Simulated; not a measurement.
Reactions of H$_{5}$OPSSi (`O[SiH](P)S`).

Program: an electronic-structure code. Geometries: PBE0-D4/def2-TZVP. ΔE: electronic, gas phase. CBS: MP2 limit from def2 TZ/QZ plus the TZ coupled-cluster correction, frozen cores. This one scheme is used for every species. DFT in def2-TZVPP. B3LYP here is the variant with VWN-RPA as its local correlation; programs differ in this. One conformer a species, not always the lowest. Close contacts that the SMILES don't draw, and that count in the energies: S···B 2.13 Å in `CB[SiH](O)S`; S···Al 2.49 Å in `O[SiH]([AlH2])S`.

| reaction | B3LYP-D4 (eV) | CCSD/CBS(def2) (eV) |
| --- | --- | --- |
| `O[SiH](P)S` + `O[SiH2][SiH2]F` → `O[SiH2][SiH2]P` + `O[SiH](F)S` | -0.37 | -0.38 |
| `O[SiH](P)S` + dimethylamine → `CN(C)P` + `O[SiH2]S` | 0.38 | 0.39 |
| `O[SiH](P)S` + `CB[SiH](O)[SiH3]` → `CB[SiH](O)S` + `O[SiH]([SiH3])P` | 0.09 | 0.14 |
| `O[SiH](P)S` + `C[SiH](C)[NH][AlH2]` → `C[SiH](C)NP` + `O[SiH]([AlH2])S` | 1.47 | 1.55 |
| `O[SiH](P)S` + H₂S → `PS` + `O[SiH2]S` | 0.18 | 0.18 |
| `O[SiH](P)S` + `CBOC` → `C[SiH](O)P` + `COBS` | 0.00 | 0.01 |

(1) Give the CCSD(T)/CBS values in the same order. (An estimate is asked.)

Largest T1 diagnostic: 0.014, for `O[SiH]([SiH3])P`.

Results:

(1) Computed: -0.39, 0.40, 0.06, 1.52, 0.20, 0.01 eV.

Wall times of runs on species here: PBE0-D4/def2-TZVP vibrational analysis (10 runs), 2.9 s to 2.9 min each. They ran on 2 to 4 threads of various AMD EPYC and Arm Neoverse processors (where recorded). Some shared hosts; development build.
